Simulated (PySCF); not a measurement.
PySCF input for B(H)3(SH2) (BH₅S), SMILES B.S (of its parts, which are bonded in the computed structure), neutral, multiplicity 1, PBE0/def2-TZVPD. Geometry optimised at PBE0-D3(BJ)/def2-TZVP.

```python
import numpy as np
from pyscf import gto, scf, dft, lo
from pyscf.data import radii
from pyscf.prop.polarizability import rks as pol

mol = gto.M(
    atom='''
    B    -1.36241778    0.03933250   -0.00000000
    H    -1.62503765   -0.56642472    1.01083530
    H    -1.62503764   -0.56642474   -1.01083529
    H    -1.62584514    1.21258129   -0.00000001
    S     0.60676198   -0.10963292    0.00000000
    H     0.98990881    0.73886618    0.97207839
    H     0.98990882    0.73886616   -0.97207842
    ''',
    basis='def2-TZVPD',
    charge=0,
    spin=0,
    symmetry=True,
    max_memory=1600,
    verbose=4,
)
mf = dft.RKS(mol, xc='pbe0').density_fit(auxbasis='def2-universal-jkfit')
mf.grids.level = 3
mf.conv_tol = 1e-10
mf.max_cycle = 100
mf.kernel()
mf.analyze()

# [left out here: the lines that compute and print the populations, bond orders and multipoles]
```

Program output:

```
[...]
MO #15 (A" #4), energy= -0.0155851258752921 occ= 0
MO #16 (A' #12), energy= 0.0129939380725865 occ= 0
MO #17 (A" #5), energy= 0.0303173733929434 occ= 0
MO #18 (A' #13), energy= 0.0326112064326721 occ= 0
MO #19 (A' #14), energy= 0.0496100795444001 occ= 0
MO #20 (A' #15), energy= 0.0703791550728982 occ= 0
MO #21 (A' #16), energy= 0.0749451986243888 occ= 0
MO #22 (A" #6), energy= 0.0943376853303519 occ= 0
MO #23 (A' #17), energy= 0.116012466940865 occ= 0
MO #24 (A" #7), energy= 0.120131426814842 occ= 0
MO #25 (A' #18), energy= 0.123174482909604 occ= 0
MO #26 (A' #19), energy= 0.148443692755535 occ= 0
MO #27 (A" #8), energy= 0.149092190955402 occ= 0
MO #28 (A' #20), energy= 0.151502246321316 occ= 0
MO #29 (A" #9), energy= 0.174781678845324 occ= 0
MO #30 (A' #21), energy= 0.175932349077699 occ= 0
MO #31 (A' #22), energy= 0.179273198728559 occ= 0
MO #32 (A" #10), energy= 0.203582352077223 occ= 0
MO #33 (A' #23), energy= 0.208388709991915 occ= 0
MO #34 (A' #24), energy= 0.236098364175407 occ= 0
MO #35 (A' #25), energy= 0.249071633684255 occ= 0
MO #36 (A" #11), energy= 0.249474777504185 occ= 0
MO #37 (A' #26), energy= 0.255457929265115 occ= 0
MO #38 (A" #12), energy= 0.258409472871127 occ= 0
MO #39 (A" #13), energy= 0.28780841444463 occ= 0
MO #40 (A' #27), energy= 0.288798931029353 occ= 0
MO #41 (A' #28), energy= 0.305805620502006 occ= 0
MO #42 (A" #14), energy= 0.313075422190138 occ= 0
MO #43 (A' #29), energy= 0.328243603303128 occ= 0
MO #44 (A' #30), energy= 0.334606627253053 occ= 0
MO #45 (A" #15), energy= 0.338783447892862 occ= 0
MO #46 (A" #16), energy= 0.378103299123341 occ= 0
MO #47 (A' #31), energy= 0.380178965265351 occ= 0
MO #48 (A' #32), energy= 0.415555221538482 occ= 0
MO #49 (A' #33), energy= 0.419440505997677 occ= 0
MO #50 (A" #17), energy= 0.423380219892634 occ= 0
MO #51 (A" #18), energy= 0.440063682024956 occ= 0
MO #52 (A' #34), energy= 0.446228044634397 occ= 0
MO #53 (A' #35), energy= 0.459226796512096 occ= 0
MO #54 (A' #36), energy= 0.459567137979802 occ= 0
MO #55 (A" #19), energy= 0.483074528748181 occ= 0
MO #56 (A' #37), energy= 0.493615752583576 occ= 0
MO #57 (A" #20), energy= 0.5177787988984 occ= 0
MO #58 (A' #38), energy= 0.536782679663801 occ= 0
MO #59 (A' #39), energy= 0.602895459456014 occ= 0
MO #60 (A" #21), energy= 0.608917709210909 occ= 0
MO #61 (A' #40), energy= 0.618020199730129 occ= 0
MO #62 (A' #41), energy= 0.653421985571093 occ= 0
MO #63 (A' #42), energy= 0.667422552288035 occ= 0
MO #64 (A" #22), energy= 0.676971248863264 occ= 0
MO #65 (A" #23), energy= 0.728431041005713 occ= 0
MO #66 (A' #43), energy= 0.747702803877079 occ= 0
MO #67 (A" #24), energy= 0.759095312825103 occ= 0
MO #68 (A' #44), energy= 0.793394644102154 occ= 0
MO #69 (A' #45), energy= 0.844283024225046 occ= 0
MO #70 (A' #46), energy= 0.883952677562437 occ= 0
MO #71 (A" #25), energy= 0.927150070892175 occ= 0
MO #72 (A' #47), energy= 1.00968739751276 occ= 0
MO #73 (A' #48), energy= 1.14157121306766 occ= 0
MO #74 (A" #26), energy= 1.23239603315705 occ= 0
MO #75 (A' #49), energy= 1.24068693076476 occ= 0
MO #76 (A' #50), energy= 1.34880602079581 occ= 0
MO #77 (A" #27), energy= 1.36011931895784 occ= 0
MO #78 (A' #51), energy= 1.44087121152321 occ= 0
MO #79 (A" #28), energy= 1.46418215036508 occ= 0
MO #80 (A" #29), energy= 1.4767180581849 occ= 0
MO #81 (A' #52), energy= 1.49584857722796 occ= 0
MO #82 (A" #30), energy= 1.50541278160346 occ= 0
MO #83 (A' #53), energy= 1.54842569932551 occ= 0
MO #84 (A' #54), energy= 1.58183072172196 occ= 0
MO #85 (A' #55), energy= 1.62450774459415 occ= 0
MO #86 (A" #31), energy= 1.64790904075731 occ= 0
MO #87 (A' #56), energy= 1.73592679583202 occ= 0
MO #88 (A" #32), energy= 1.74329827192799 occ= 0
MO #89 (A' #57), energy= 1.80125027927052 occ= 0
MO #90 (A" #33), energy= 1.8069473436551 occ= 0
MO #91 (A' #58), energy= 1.82179709515085 occ= 0
MO #92 (A' #59), energy= 1.85822035935638 occ= 0
MO #93 (A" #34), energy= 1.93665127368806 occ= 0
MO #94 (A' #60), energy= 1.9470061795724 occ= 0
MO #95 (A" #35), energy= 1.97745531247288 occ= 0
MO #96 (A' #61), energy= 1.98210849031292 occ= 0
MO #97 (A' #62), energy= 2.01056690762865 occ= 0
MO #98 (A" #36), energy= 2.03415007137809 occ= 0
MO #99 (A' #63), energy= 2.05898590472638 occ= 0
MO #100 (A' #64), energy= 2.08909446561437 occ= 0
MO #101 (A" #37), energy= 2.11883584570298 occ= 0
MO #102 (A" #38), energy= 2.22106238549841 occ= 0
MO #103 (A' #65), energy= 2.26902661751267 occ= 0
MO #104 (A" #39), energy= 2.27161389788149 occ= 0
MO #105 (A' #66), energy= 2.27457019638955 occ= 0
MO #106 (A' #67), energy= 2.36501070439029 occ= 0
MO #107 (A" #40), energy= 2.42960672403278 occ= 0
MO #108 (A' #68), energy= 2.44268353840281 occ= 0
MO #109 (A' #69), energy= 2.58784127487266 occ= 0
MO #110 (A' #70), energy= 2.60981171137982 occ= 0
MO #111 (A" #41), energy= 2.62836394154322 occ= 0
MO #112 (A' #71), energy= 2.77593297838714 occ= 0
MO #113 (A" #42), energy= 2.79887587896944 occ= 0
MO #114 (A" #43), energy= 2.86400088620853 occ= 0
MO #115 (A' #72), energy= 2.92678574861195 occ= 0
MO #116 (A' #73), energy= 2.97768856806325 occ= 0
MO #117 (A" #44), energy= 3.10514101270312 occ= 0
MO #118 (A' #74), energy= 3.15866541549324 occ= 0
MO #119 (A' #75), energy= 3.19048139933656 occ= 0
MO #120 (A" #45), energy= 3.24102440486854 occ= 0
MO #121 (A' #76), energy= 3.25530739232408 occ= 0
MO #122 (A" #46), energy= 3.29176293276509 occ= 0
MO #123 (A' #77), energy= 3.51296075235169 occ= 0
MO #124 (A' #78), energy= 9.05003823859439 occ= 0
MO #125 (A" #47), energy= 9.09722370027664 occ= 0
MO #126 (A' #79), energy= 9.3393278027055 occ= 0
MO #127 (A' #80), energy= 14.7694843766486 occ= 0
MO #128 (A' #81), energy= 19.5003727170752 occ= 0
 ** Mulliken pop on meta-lowdin orthogonal AOs  **
 ** Mulliken pop  **
pop of  0 B 1s            1.99974
pop of  0 B 2s            0.91065
pop of  0 B 3s            0.00246
pop of  0 B 4s            0.00028
pop of  0 B 5s            0.00004
pop of  0 B 6s            0.00038
pop of  0 B 2px           0.54681
pop of  0 B 2py           1.02452
pop of  0 B 2pz           1.01212
pop of  0 B 3px           0.00277
pop of  0 B 3py           0.00294
pop of  0 B 3pz           0.00306
pop of  0 B 4px           0.00039
pop of  0 B 4py           0.00022
pop of  0 B 4pz           0.00053
pop of  0 B 3dxy          0.00056
pop of  0 B 3dyz          0.00230
pop of  0 B 3dz^2         0.00210
pop of  0 B 3dxz          0.00078
pop of  0 B 3dx2-y2       0.00231
pop of  0 B 4dxy          0.00070
pop of  0 B 4dyz          0.00011
pop of  0 B 4dz^2         0.00011
pop of  0 B 4dxz          0.00078
pop of  0 B 4dx2-y2       0.00020
pop of  0 B 5dxy          0.00040
pop of  0 B 5dyz          0.00002
pop of  0 B 5dz^2         0.00007
pop of  0 B 5dxz          0.00141
pop of  0 B 5dx2-y2       0.00026
pop of  0 B 4f-3          0.00015
pop of  0 B 4f-2          0.00011
pop of  0 B 4f-1          0.00075
pop of  0 B 4f+0          0.00003
pop of  0 B 4f+1          0.00030
pop of  0 B 4f+2          0.00004
pop of  0 B 4f+3          0.00054
pop of  1 H 1s            0.98622
pop of  1 H 2s            0.00220
pop of  1 H 3s            0.00065
pop of  1 H 2px           0.00062
pop of  1 H 2py           0.00033
pop of  1 H 2pz           0.00044
pop of  1 H 3px           0.00077
pop of  1 H 3py           0.00061
pop of  1 H 3pz           0.00034
pop of  2 H 1s            0.98622
pop of  2 H 2s            0.00220
pop of  2 H 3s            0.00065
pop of  2 H 2px           0.00062
pop of  2 H 2py           0.00033
pop of  2 H 2pz           0.00044
pop of  2 H 3px           0.00077
pop of  2 H 3py           0.00061
pop of  2 H 3pz           0.00034
pop of  3 H 1s            0.99367
pop of  3 H 2s            0.00208
pop of  3 H 3s            0.00071
pop of  3 H 2px           0.00041
pop of  3 H 2py           0.00056
pop of  3 H 2pz           0.00025
pop of  3 H 3px           0.00052
pop of  3 H 3py           0.00024
pop of  3 H 3pz           0.00064
pop of  4 S 1s            1.99999
pop of  4 S 2s            1.99973
pop of  4 S 3s            1.60445
pop of  4 S 4s            0.00209
pop of  4 S 5s            0.00049
pop of  4 S 6s            0.00008
pop of  4 S 2px           1.99991
pop of  4 S 2py           1.99991
pop of  4 S 2pz           1.99988
pop of  4 S 3px           1.45756
pop of  4 S 3py           1.52189
pop of  4 S 3pz           1.07348
pop of  4 S 4px           0.00457
pop of  4 S 4py           0.00382
pop of  4 S 4pz           0.01135
pop of  4 S 5px           0.00019
pop of  4 S 5py           0.00017
pop of  4 S 5pz           0.00049
pop of  4 S 6px           0.00014
pop of  4 S 6py           0.00010
pop of  4 S 6pz           0.00002
pop of  4 S 7px           0.00008
pop of  4 S 7py           0.00003
pop of  4 S 7pz           0.00003
pop of  4 S 3dxy          0.00901
pop of  4 S 3dyz          0.01465
pop of  4 S 3dz^2         0.00158
pop of  4 S 3dxz          0.00705
pop of  4 S 3dx2-y2       0.00594
pop of  4 S 4dxy          0.00023
pop of  4 S 4dyz          0.00123
pop of  4 S 4dz^2         0.00038
pop of  4 S 4dxz          0.00108
pop of  4 S 4dx2-y2       0.00014
pop of  4 S 5dxy          0.00009
pop of  4 S 5dyz          0.00010
pop of  4 S 5dz^2         0.00007
pop of  4 S 5dxz          0.00016
pop of  4 S 5dx2-y2       0.00007
pop of  4 S 4f-3          0.00008
pop of  4 S 4f-2          0.00016
pop of  4 S 4f-1          0.00067
pop of  4 S 4f+0          0.00003
pop of  4 S 4f+1          0.00027
pop of  4 S 4f+2          0.00000
pop of  4 S 4f+3          0.00063
pop of  5 H 1s            0.86829
pop of  5 H 2s            0.00792
pop of  5 H 3s            0.00169
pop of  5 H 2px           0.00073
pop of  5 H 2py           0.00181
pop of  5 H 2pz           0.00303
pop of  5 H 3px           0.00066
pop of  5 H 3py           0.00103
pop of  5 H 3pz           0.00063
pop of  6 H 1s            0.86829
pop of  6 H 2s            0.00792
pop of  6 H 3s            0.00169
pop of  6 H 2px           0.00073
pop of  6 H 2py           0.00181
pop of  6 H 2pz           0.00303
pop of  6 H 3px           0.00066
pop of  6 H 3py           0.00103
pop of  6 H 3pz           0.00063
 [note: PySCF takes these on meta-Lowdin orbitals]
 ** Mulliken atomic charges  **
charge of    0B =     -0.52093
charge of    1H =      0.00782
charge of    2H =      0.00782
charge of    3H =      0.00092
charge of    4S =      0.27595
charge of    5H =      0.11421
charge of    6H =      0.11421
Dipole moment(X, Y, Z, Debye):  3.66784,  0.94720, -0.00000
Mulliken charges [-0.2677  0.0019  0.0019 -0.0068 -0.2281  0.2494  0.2494] spin [0. 0. 0. 0. 0. 0. 0.]
lowdin charges [-0.5914 -0.0266 -0.0266 -0.0271  0.8189 -0.0736 -0.0736] spin [0. 0. 0. 0. 0. 0. 0.]
meta_lowdin charges [-0.5209  0.0078  0.0078  0.0009  0.2759  0.1142  0.1142] spin [0. 0. 0. 0. 0. 0. 0.]
IAO charges [-5.195e-01  6.400e-03  6.400e-03 -5.000e-04  2.840e-01  1.116e-01
  1.116e-01] spin [0. 0. 0. 0. 0. 0. 0.]
bond order B1-H2: Mayer 0.956, Wiberg (Lowdin) 0.885
bond order B1-H3: Mayer 0.956, Wiberg (Lowdin) 0.885
bond order H2-H3: Mayer -0.000, Wiberg (Lowdin) 0.133
bond order B1-H4: Mayer 0.979, Wiberg (Lowdin) 0.893
bond order H2-H4: Mayer -0.006, Wiberg (Lowdin) 0.132
bond order H3-H4: Mayer -0.006, Wiberg (Lowdin) 0.132
bond order B1-S5: Mayer 0.653, Wiberg (Lowdin) 1.426
bond order H2-S5: Mayer 0.025, Wiberg (Lowdin) 0.203
bond order H3-S5: Mayer 0.025, Wiberg (Lowdin) 0.203
bond order H4-S5: Mayer 0.026, Wiberg (Lowdin) 0.185
bond order B1-H6: Mayer 0.005, Wiberg (Lowdin) 0.153
bond order S5-H6: Mayer 0.880, Wiberg (Lowdin) 1.165
bond order B1-H7: Mayer 0.005, Wiberg (Lowdin) 0.153
bond order S5-H7: Mayer 0.880, Wiberg (Lowdin) 1.165
bond order H6-H7: Mayer 0.002, Wiberg (Lowdin) 0.138
dipole / D [ 3.6678  0.9472 -0.    ] traceless quadrupole (Buckingham) / D A [[-3.7593  2.769  -0.    ]
 [ 2.769   0.5899 -0.    ]
 [-0.     -0.      3.1695]]
ESP charges [ 0.053  -0.0885 -0.0885 -0.154  -0.0909  0.1845  0.1845]
Isotropic polarizability 42.8898186807
Polarizability anisotropy 12.957698322
 [note: PySCF takes this from the diagonal elements only; it leaves out the xy element, 1.13 bohr^3, so the full anisotropy is slightly larger]
```

The run converged.
